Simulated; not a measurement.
Nudged elastic band run: C2H6ClFMg

The input (input.yaml):

```yaml
crystal:
  periodic: [false, false, false]
  atoms:
    - { symbol: Mg, position_ang: [-0.822371, 1.133575, -0.931126] }
    - { symbol: C, position_ang: [0.62074, -0.208428, -0.683494] }
    - { symbol: C, position_ang: [0.611372, -0.958318, 0.675524] }
    - { symbol: Cl, position_ang: [-1.976273, 2.50378, -2.065704] }
    - { symbol: H, position_ang: [-0.959097, 0.549985, 1.306603] }
    - { symbol: F, position_ang: [-1.51554, 1.192595, 0.812141] }
    - { symbol: H, position_ang: [0.585404, -0.977787, -1.467557] }
    - { symbol: H, position_ang: [1.613753, 0.253058, -0.784845] }
    - { symbol: H, position_ang: [-0.32104, -1.524402, 0.831819] }
    - { symbol: H, position_ang: [0.734354, -0.27414, 1.535603] }
    - { symbol: H, position_ang: [1.428898, -1.689818, 0.771136] }
basis:
  gaussian: { orbitals: STO-3G }
hamiltonian:
  xc: pbe0
  dispersion: d4
neb:
  order_check: false
  images: 5
  f_tol: 0.03
  max_iterations: 60
  final_atoms:
    - { symbol: Mg, position_ang: [-1.50854154, 1.41761097, -0.35840973] }
    - { symbol: C, position_ang: [1.16877672, -0.29792541, -0.38368194] }
    - { symbol: C, position_ang: [0.10515007, -0.80493341, 0.61247862] }
    - { symbol: Cl, position_ang: [-3.3038227, 1.20749084, 0.72357464] }
    - { symbol: H, position_ang: [0.76941678, 0.62003694, -0.90355956] }
    - { symbol: F, position_ang: [-0.19795827, 1.80846471, -1.34318366] }
    - { symbol: H, position_ang: [1.39465083, -1.07575602, -1.12273568] }
    - { symbol: H, position_ang: [2.09473507, -0.05156946, 0.14872764] }
    - { symbol: H, position_ang: [-0.83387684, -1.07205626, 0.09929724] }
    - { symbol: H, position_ang: [-0.12350898, -0.0468234, 1.37966876] }
    - { symbol: H, position_ang: [0.43517886, -1.70443951, 1.14792369] }
  initial_path:
    images:
      - { positions_ang: [[-0.822371, 1.133575, -0.931126], [0.62074, -0.208428, -0.683494], [0.611372, -0.958318, 0.675524], [-1.976273, 2.50378, -2.065704], [-0.959097, 0.549985, 1.306603], [-1.51554, 1.192595, 0.812141], [0.585404, -0.977787, -1.467557], [1.613753, 0.253058, -0.784845], [-0.32104, -1.524402, 0.831819], [0.734354, -0.27414, 1.535603], [1.428898, -1.689818, 0.771136]] }
      - { positions_ang: [[-0.96691837, 1.23604355, -0.89904644], [0.67393433, -0.10272802, -0.50899866], [0.48864578, -1.02827309, 0.60809864], [-2.21808472, 1.85254036, -2.08503123], [-0.56864413, 0.75682378, 1.05274531], [-1.1007917, 1.48403371, 0.94146259], [0.68948104, -0.65927016, -1.39281547], [1.66574312, 0.28330944, -0.44428735], [-0.44981489, -1.50466297, 0.5608467], [0.51806186, -0.52680193, 1.53819423], [1.26858769, -1.79091468, 0.62893168]] }
      - { positions_ang: [[-1.11146575, 1.3385121, -0.86696687], [0.72712867, 0.00297196, -0.33450332], [0.36591955, -1.09822817, 0.54067327], [-2.45989643, 1.20130072, -2.10435846], [-0.17819126, 0.96366256, 0.79888763], [-0.6860434, 1.77547242, 1.07078417], [0.79355808, -0.34075332, -1.31807393], [1.71773323, 0.31356087, -0.1037297], [-0.57858979, -1.48492393, 0.28987439], [0.30176972, -0.77946385, 1.54078546], [1.10827737, -1.89201135, 0.48672737]] }
      - { positions_ang: [[-1.25601312, 1.44098065, -0.83488731], [0.780323, 0.10867193, -0.16000799], [0.24319333, -1.16818326, 0.47324791], [-2.70170815, 0.55006108, -2.12368569], [0.21226162, 1.17050134, 0.54502994], [-0.27129511, 2.06691113, 1.20010576], [0.89763512, -0.02223648, -1.2433324], [1.76972335, 0.34381231, 0.23682795], [-0.70736468, -1.4651849, 0.01890209], [0.08547758, -1.03212578, 1.54337669], [0.94796706, -1.99310803, 0.34452305]] }
      - { positions_ang: [[-1.34018926, 1.43319075, -0.67606145], [0.90980757, -0.02686051, -0.23456597], [0.19717891, -1.04709998, 0.51965815], [-2.902413, 0.76920433, -1.17459891], [0.39798001, 0.98701321, 0.06216677], [-0.24684949, 1.98076232, 0.35234262], [1.06330702, -0.37340966, -1.20313349], [1.87806059, 0.21201839, 0.20746118], [-0.7495354, -1.33414202, 0.04570047], [0.0158154, -0.70369165, 1.48880738], [0.77703766, -1.89688519, 0.61232326]] }
      - { positions_ang: [[-1.4243654, 1.42540086, -0.51723559], [1.03929214, -0.16239296, -0.30912396], [0.15116449, -0.92601669, 0.56606839], [-3.10311785, 0.98834759, -0.22551214], [0.58369839, 0.80352507, -0.4206964], [-0.22240388, 1.89461352, -0.49542052], [1.22897892, -0.72458284, -1.16293458], [1.98639783, 0.08022446, 0.17809441], [-0.79170612, -1.20309914, 0.07249885], [-0.05384679, -0.37525752, 1.43423807], [0.60610826, -1.80066235, 0.88012348]] }
      - { positions_ang: [[-1.50854154, 1.41761097, -0.35840973], [1.16877672, -0.29792541, -0.38368194], [0.10515007, -0.80493341, 0.61247862], [-3.3038227, 1.20749084, 0.72357464], [0.76941678, 0.62003694, -0.90355956], [-0.19795827, 1.80846471, -1.34318366], [1.39465083, -1.07575602, -1.12273568], [2.09473507, -0.05156946, 0.14872764], [-0.83387684, -1.07205626, 0.09929724], [-0.12350898, -0.0468234, 1.37966876], [0.43517886, -1.70443951, 1.14792369]] }
```

Launched with:

```bash
$ dft run input.yaml --threads 1 --pin off --max-ram 2048MiB --backend cpu --events-out ev --progress --plain --runs-dir out
```

Output, in part (warnings, iteration lines, the closing report on the highest movable image, with atoms numbered from 0):

```
NEB end point (image 0): max|allowed force component| = 5.270e-3 eV/Å (the criterion of neb.relax_end_points is 1.000e-2)
NEB end point (image 6): max|allowed force component| = 1.506e-2 eV/Å (the criterion of neb.relax_end_points is 1.000e-2)
NEB iter   1: max|band force component| = 3.517e1 eV/Å  barrier→ = 7.7458 eV  barrier← = 8.3179 eV  Δτ_max = 0.2000 Å  (153 SCF iters)
NEB iter   2: max|band force component| = 1.571e1 eV/Å  barrier→ = 2.7167 eV  barrier← = 3.2888 eV  Δτ_max = 0.1989 Å  (125 SCF iters)
NEB iter   3: max|band force component| = 6.952e0 eV/Å  barrier→ = 0.3885 eV  barrier← = 0.9606 eV  Δτ_max = 0.1930 Å  (121 SCF iters)
NEB iter   4: max|band force component| = 2.686e0 eV/Å  barrier→ = 0.2274 eV  barrier← = 0.7995 eV  Δτ_max = 0.1986 Å  (123 SCF iters)
NEB iter   5: max|band force component| = 1.070e0 eV/Å  barrier→ = 0.2152 eV  barrier← = 0.7873 eV  Δτ_max = 0.1718 Å  (121 SCF iters)
NEB iter   6: max|band force component| = 7.784e-1 eV/Å  barrier→ = 0.1674 eV  barrier← = 0.7395 eV  Δτ_max = 0.1956 Å  (120 SCF iters)
NEB iter   7: max|band force component| = 7.459e-1 eV/Å  barrier→ = 0.1624 eV  barrier← = 0.7345 eV  Δτ_max = 0.1754 Å  (123 SCF iters)
NEB iter   8: max|band force component| = 4.151e-1 eV/Å  barrier→ = 0.1548 eV  barrier← = 0.7269 eV  CI = image 2  Δτ_max = 0.1979 Å  (121 SCF iters)
NEB iter   9: max|band force component| = 4.266e-1 eV/Å  barrier→ = 0.1616 eV  barrier← = 0.7336 eV  CI = image 2  Δτ_max = 0.1001 Å  (116 SCF iters)
NEB iter  10: max|band force component| = 2.949e-1 eV/Å  barrier→ = 0.1599 eV  barrier← = 0.7319 eV  CI = image 2  Δτ_max = 0.1003 Å  (118 SCF iters)
NEB iter  11: max|band force component| = 1.661e-1 eV/Å  barrier→ = 0.1573 eV  barrier← = 0.7294 eV  CI = image 2  Δτ_max = 0.2000 Å  (117 SCF iters)
NEB iter  12: max|band force component| = 1.437e-1 eV/Å  barrier→ = 0.1512 eV  barrier← = 0.7233 eV  CI = image 2  Δτ_max = 0.1636 Å  (124 SCF iters)
NEB iter  13: max|band force component| = 1.249e-1 eV/Å  barrier→ = 0.1524 eV  barrier← = 0.7245 eV  CI = image 2  Δτ_max = 0.1378 Å  (123 SCF iters)
NEB iter  14: max|band force component| = 5.007e-2 eV/Å  barrier→ = 0.1543 eV  barrier← = 0.7264 eV  CI = image 2  Δτ_max = 0.0722 Å  (124 SCF iters)
NEB iter  15: max|band force component| = 4.492e-2 eV/Å  barrier→ = 0.1542 eV  barrier← = 0.7263 eV  CI = image 2  Δτ_max = 0.0972 Å  (116 SCF iters)
NEB iter  16: max|band force component| = 3.451e-2 eV/Å  barrier→ = 0.1542 eV  barrier← = 0.7263 eV  CI = image 2  Δτ_max = 0.0898 Å  (112 SCF iters)
NEB iter  17: max|band force component| = 2.862e-2 eV/Å  barrier→ = 0.1542 eV  barrier← = 0.7263 eV  CI = image 2  Δτ_max = 0.0000 Å  (215 SCF iters)
Total energy: -22578.41882512 eV, -829.7415876212 hartree
Atom 0 at    -1.086106     1.071838    -0.661490 Å, force    -0.001365    -0.008576    -0.003772 eV/Å
Atom 1 at     0.686186     0.091709    -0.173780 Å, force    -0.004044     0.002308    -0.017057 eV/Å
Atom 2 at     0.289290    -1.250944     0.492269 Å, force     0.000974    -0.000583     0.001732 eV/Å
Atom 3 at    -2.790746     1.001028    -1.895760 Å, force    -0.000540     0.001123     0.000184 eV/Å
Atom 4 at     0.239762     1.429067     0.544084 Å, force    -0.003504     0.010616     0.007909 eV/Å
Atom 5 at    -0.505174     2.194603     0.620686 Å, force     0.007794    -0.003596     0.000507 eV/Å
Atom 6 at     0.976544    -0.119977    -1.217318 Å, force    -0.001442    -0.000842     0.007557 eV/Å
Atom 7 at     1.645102     0.397533     0.277576 Å, force     0.003089     0.002356     0.003979 eV/Å
Atom 8 at    -0.583960    -1.710235     0.005546 Å, force    -0.000260     0.000144    -0.000378 eV/Å
Atom 9 at     0.030990    -1.109561     1.551489 Å, force     0.000325    -0.000329    -0.001178 eV/Å
Atom 10 at     1.098312    -1.994961     0.456796 Å, force    -0.001026    -0.002622     0.000518 eV/Å
Dipole moment:     0.647987     0.147128     0.489192 e Å
```

The forces met the threshold. A vibrational analysis at the climbing image gives one clearly imaginary mode, 200i cm⁻¹: a first-order saddle point. The orbitals stay closed-shell, which can raise the energy where a bond breaks towards radicals; this wasn't checked here. Limits of this set-up: minimal basis.

Final band (atoms are numbered from 1 in the order of the input):

```
image  path coordinate (Å)  energy (eV)  Mg1–C2 (Å)  H5–F6 (Å)  C2–H5 (Å)
    0                 0.00        0.000        1.99       0.98       2.65
    1                 1.94        0.034        1.98       0.98       2.58
    2                 3.89        0.154        2.08       1.07       1.58
    3                 4.97       -0.457        2.97       1.59       1.13
    4                 6.06       -0.534        3.35       1.60       1.13
    5                 7.14       -0.563        3.25       1.60       1.13
    6                 8.23       -0.572        3.18       1.59       1.13
```

Run time: 4 min on 1 thread of Intel(R) Xeon(R) Platinum 8259CL CPU @ 2.50GHz (Skylake/Cascade Lake), with other jobs on the host, peak memory 0.18 GiB.
